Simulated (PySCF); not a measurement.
C7H15P2 (charge +1).
Cartesian coordinates in Å at the GFN2-xTB level; atoms count from 1:
```xyz
24
C7H15P2 angstrom
C     -1.220    2.416    0.325
C     -0.084    1.831   -0.500
P     -0.157   -0.001   -0.505
C      1.200   -0.828   -1.435
C      2.494   -0.568   -0.665
P      1.993   -0.383    1.114
C     -1.773   -0.609   -1.017
C     -1.519   -0.931    0.251
C     -1.950   -1.579    1.483
H     -2.187    2.102   -0.064
H     -1.176    3.501    0.290
H     -1.142    2.104    1.364
H      0.889    2.120   -0.092
H     -0.139    2.152   -1.546
H      1.221   -0.449   -2.461
H      0.949   -1.893   -1.469
H      3.222   -1.368   -0.808
H      2.959    0.366   -0.992
H      1.862   -1.740    1.401
H      3.257   -0.275    1.685
H     -2.532   -0.714   -1.764
H     -2.054   -0.846    2.283
H     -2.908   -2.071    1.323
H     -1.216   -2.316    1.808
```

NICS = −σ at a ghost point: NICS(0) at the centroid of the ring atoms, NICS(1) 1 Å to either side along the normal of their mean plane, zz for the tensor component along that normal. Level: GIAO PBE0/pcSseg-1 (PySCF, non-relativistic, gas phase) on the GFN2-xTB geometry, one conformer.

Ring bond lengths (Å), with Mayer bond orders in brackets: P3–C7 1.800 (1.01), C7–C8 1.333 (1.51), C8–P3 1.814 (0.93).

What do the NICS probes read (ppm)?

| ring | type | NICS(0) | NICS(1), two faces | NICS(1)zz, two faces | rms pucker (Å) | centre to ring atoms, mean (Å) |
| --- | --- | --- | --- | --- | --- | --- |
| P3–C7–C8 | 3-membered ring with P; formal bonds 1 double, 2 single | -23.4 | -10.2 / -9.7 | -17.0 / -14.8 | 0.00 | 0.95 |

What do they say, and how far can they be read as aromaticity?

- P3–C7–C8: mean NICS(1)zz -15.9 ppm, shielded. P3 has four or more neighbours; no verdict on aromaticity is drawn. NICS(0) lies 13 ppm below the mean NICS(1).

What is the mean of the two in-plane components of NICS at the second NICS(1) probe listed for ring P3–C7–C8, 1 Å off the ring?

The isotropic value is a third of the trace: (3 × -9.7 − (-14.8))/2 = -7.1 ppm.

Give the inner angles of the rings and the Hirshfeld charges of the ring atoms.

- P3–C7–C8: P3 43.3° (+0.370 e), C7 68.9° (-0.046 e), C8 67.8° (+0.034 e); sum 180.0° against 180° for a flat convex ring.

Timing: the PBE0/pcSseg-1 NMR shielding run behind this (24 atoms in its input) took 3.8 min (wall time) on one thread (processor not recorded).
